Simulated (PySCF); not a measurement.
Excitations are Tamm–Dancoff values on a coarser integration grid. The basis has no diffuse functions, so Rydberg states are missing or too high.

## C3H3, SMILES `c1c[cH+]1` (charge 1, multiplicity 1)

All values below come from PySCF with PBE0-D4/def2-TZVP // PBE0-D3(BJ)/def2-SVP.

```yaml
HOMO: -17.66 eV
LUMO: -7.81 eV
HOMO–LUMO gap: 9.85 eV
S1 excitation (TDA): 7.28 eV
S1 oscillator strength: 0.000
T1 excitation (TDA): 6.65 eV
S1–T1 gap (TDA): 0.63 eV
vertical ionisation energy (Delta-SCF): 20.58 eV
adiabatic ionisation energy (no zero-point term): 19.58 eV
hole reorganisation energy (four-point): 2.139 eV
vertical electron affinity (Delta-SCF): 5.41 eV
adiabatic electron affinity (no zero-point term): 6.09 eV
electron reorganisation energy (four-point): 1.937 eV
total_energy: -115.6303 Ha
cost: very roughly 90 core-seconds
```

Bond lengths (Å): C1–C2 1.364, C1–C3 1.364, C1–H4 1.094, C2–C3 1.364, C2–H5 1.094, C3–H6 1.094. Angles (°): C2–C1–C3 60.0, C2–C1–H4 150.0, C3–C1–H4 150.0, C1–C2–C3 60.0, C1–C2–H5 150.0, C3–C2–H5 150.0, C1–C3–C2 60.0, C1–C3–H6 150.0, C2–C3–H6 150.0.
Charge +1, spin multiplicity 1.
